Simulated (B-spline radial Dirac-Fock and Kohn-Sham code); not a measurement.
## Auger decay of the M5 hole in Rn⁴⁺

System: the Rn⁴⁺ ion in the configuration 1s2 2s2 2p6 3s2 3p6 3d10 4s2 4p6 4d10 4f14 5s2 5p6 5d10 6s2 6p2.

The run's input, task.json:

```json
{"items": [{
  "Z": 86,
  "q": 4,
  "cfg": [[1, 0, 2], [2, 0, 2], [2, 1, 6], [3, 0, 2], [3, 1, 6], [3, 2, 10], [4, 0, 2], [4, 1, 6], [4, 2, 10], [4, 3, 14], [5, 0, 2], [5, 1, 6], [5, 2, 10], [6, 0, 2], [6, 1, 2]],
  "A": 222,
  "rrms": 5.6915,
  "do": ["binding", "quiet", "decay"],
  "holes": ["K", "L1", "L2", "L3", "M1", "M2", "M3", "M4", "M5", "N1", "N2", "N3", "N4", "N5", "N6", "N7"]
}]}
```

Launch: `python xray_run.py task.json out`

Method: a relativistic independent-particle model: LDA orbitals of the hole state, radiative multipoles to third order, Auger rates from the Coulomb interaction with a continuum orbital, Dirac-Fock energies. Computed with an atomic code on a B-spline grid. Kinetic energies are configuration averages from the vacuum level; the two-hole energies are estimated from single-hole states.

| transition | kinetic energy (eV) | width (meV) | share (%) |
| --- | --- | --- | --- |
| M5-N1N5 | 1162.8 | 103 | 3.5 |
| M5-N2N5 | 1305.3 | 106 | 3.6 |
| M5-N3N5 | 1466.8 | 157 | 5.3 |
| M5-N1N7 | 1474.1 | 50.3 | 1.7 |
| M5-N2N7 | 1617.4 | 28.5 | 1.0 |
| M5-N4N5 | 1696.0 | 223 | 7.5 |
| M5-N5N5 | 1726.2 | 248 | 8.3 |
| M5-N4N7 | 2008.5 | 127 | 4.3 |
| M5-N5N6 | 2031.3 | 199 | 6.7 |
| M5-N5N7 | 2040.4 | 320 | 10.8 |
| M5-N5O3 | 2146.2 | 32.5 | 1.1 |
| M5-N5O4 | 2229.0 | 34.6 | 1.2 |
| M5-N5O5 | 2234.2 | 65.8 | 2.2 |
| M5-N6N7 | 2343.4 | 535 | 18.0 |
| M5-N7N7 | 2351.1 | 366 | 12.3 |
| M5-N7O5 | 2546.7 | 39.6 | 1.3 |

The listed channels hold 89 % of the non-radiative rate. Summed by principal shells, of 2.97 eV in all: MNN 86.9 %, MNO 12.1 %, MOO 0.6 %, MNP 0.4 %.
